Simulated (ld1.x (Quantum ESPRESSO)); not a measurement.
## Transferability test, TM potential for H

* Element: H
* Generator: ld1.x (Quantum ESPRESSO) 7.5
* Type: norm-conserving Troullier–Martins (Kleinman–Bylander form)
* Functional: LDA (PZ)
* Relativity: scalar-relativistic
* Frozen core: none
* Valence charge: 1
* Reference configuration: 1s1
* Partial waves: 1s (bound): rc 0.75 bohr; 2p channel at 0.2 Ry: rc 0.80 bohr
* Local potential: all-electron potential smoothed inside 0.70 bohr (lloc = -2)
* Core correction: none

Energies are relative to the spin-unpolarised reference configuration 1s1; without spin polarisation the order of configurations can differ from experiment. Spin-polarised rows fill each open shell by Hund’s rule, majority spin first.

| valence configuration | charge | ΔE all-electron (eV) | error AE − PS (meV) |
| --- | --- | --- | --- |
| 1s0.5 | +0.5 | 4.645 | +0.1 |
| 1s1 (spin-polarised) | 0 | -0.897 | -0.6 |
| 1s0.5 (spin-polarised) | +0.5 | 4.258 | -0.3 |

Levels in the configuration 1s0.5:

```json
{"level": "1s", "all-electron (eV)": "-12.336", "pseudo (eV)": "-12.336"}
```

Timing: the run behind this needed 0.22 s (wall time) on one thread (processor not recorded).
